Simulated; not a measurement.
Fractional charge and spin in the 7s shell of seaborgium: the spin-up occupation runs from 0 to 1 and the spin-down occupation from 0 to 1; the fullest corner is Sg, [Rn] 5f14 6d(up 2, down 2) 7s(up 1, down 1). All-electron calculation, scalar-relativistic Kohn-Sham, LDA (Slater exchange, Perdew-Wang correlation), spin-polarised, spherical densities, point nucleus. Program: a radial shooting solver on a logarithmic mesh with Libxc functionals. Energy (eV) above the fullest corner. The planes named below are the two flat planes that join the four corners, with an edge along up + down = one added electron.

down \ up       0    0.25     0.5    0.75       1
0          28.075  22.950  18.283  14.067  10.297
0.25       22.950  18.324  14.145  10.409   7.108
0.5        18.283  14.145  10.446   7.178   4.334
0.75       14.067  10.409   7.178   4.368   1.968
1          10.297   7.108   4.334   1.968   0.000

Corners above the fullest one (they belong to Sg+ and the next ion): (up 1, down 0) 10.297 eV, (up 0, down 1) 10.297 eV, (up 0, down 0) 28.075 eV. With half an added electron in each spin the energy lies 0.148 eV from the planes, and with half an added electron in spin up alone -0.903 eV. The planes are only a guide here: the flat-plane condition holds for ground states with one frontier orbital, while this shell lies below other occupied shells, so the corners above the fullest one are inner-hole states and not the ground states of those ions.

Run times: 15 timed runs behind this needed 0.52 to 0.54 s of wall time each (median 0.54 s), on one thread (processor not recorded).
